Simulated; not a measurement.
Problem. Predict a relaxed structure of `Sc1ccc(-c2ccc(-c3ccc(-c4ccc(-c5ccc(-c6ccc(S)s6)s5)s4)s3)s2)s1`, charge 0, singlet, at PBE-D4/def2-SVP.

Solution. 
Cartesian coordinates in Å:
```
S -9.0339 4.4496 -7.3172
C -7.4642 3.8447 -6.7956
C -6.4083 3.4536 -7.6086
C -5.3198 2.9028 -6.8835
C -5.5279 2.8701 -5.5034
C -4.6389 2.4189 -4.4607
C -4.8257 2.4236 -3.0769
C -3.7298 1.8977 -2.3563
C -2.6768 1.4749 -3.1721
C -1.4166 0.8894 -2.7995
C -0.3546 0.4769 -3.6102
C 0.7323 -0.0645 -2.8897
C 0.5317 -0.0794 -1.5054
C 1.4193 -0.5576 -0.4776
C 2.7206 -1.0524 -0.6135
C 3.3066 -1.4395 0.6114
C 2.4722 -1.2514 1.7174
C 2.7215 -1.5253 3.1076
C 1.9171 -1.2585 4.2195
C 2.4936 -1.6614 5.4449
C 3.7518 -2.2505 5.3013
C 4.6166 -2.7785 6.3305
C 4.3029 -3.0464 7.6648
C 5.4076 -3.5150 8.4215
C 6.5771 -3.6217 7.6788
S 8.1154 -4.2912 8.2149
S 6.2999 -3.1480 6.0158
S 4.2068 -2.3091 3.6105
S 0.9317 -0.5886 1.2057
S -1.0373 0.5962 -1.1129
S -3.0711 1.7432 -4.8598
S -7.1184 3.4965 -5.1146
H -8.9537 5.6864 -6.7383
H -6.4308 3.5798 -8.6992
H -4.3875 2.5536 -7.3493
H -5.7423 2.8059 -2.6063
H -3.6953 1.8224 -1.2605
H -0.3787 0.5688 -4.7051
H 1.6479 -0.4460 -3.3604
H 3.2309 -1.1205 -1.5832
H 4.3246 -1.8435 0.7031
H 0.9384 -0.7657 4.1345
H 2.0192 -1.5109 6.4237
H 3.2945 -2.9051 8.0762
H 5.3677 -3.7728 9.4884
H 8.8635 -3.1517 8.0892
```
 This is one stationary point.

Single mean-field runs in def2-SVP are fitted with def2-universal-jkfit.

Timing: the PBE-D4/def2-SVP relaxation behind this (46 atoms in its input) took 1.9 min of wall time on one NVIDIA H100 GPU, with 2 threads of AMD EPYC 7R13. The command was `dft run in.yaml --threads 2 --pin off --events-out ev --progress --plain --max-ram 20480MiB --backend cuda --devices 0, --max-vram 18GiB`. The host and GPU were shared with other jobs. The program was a development build.
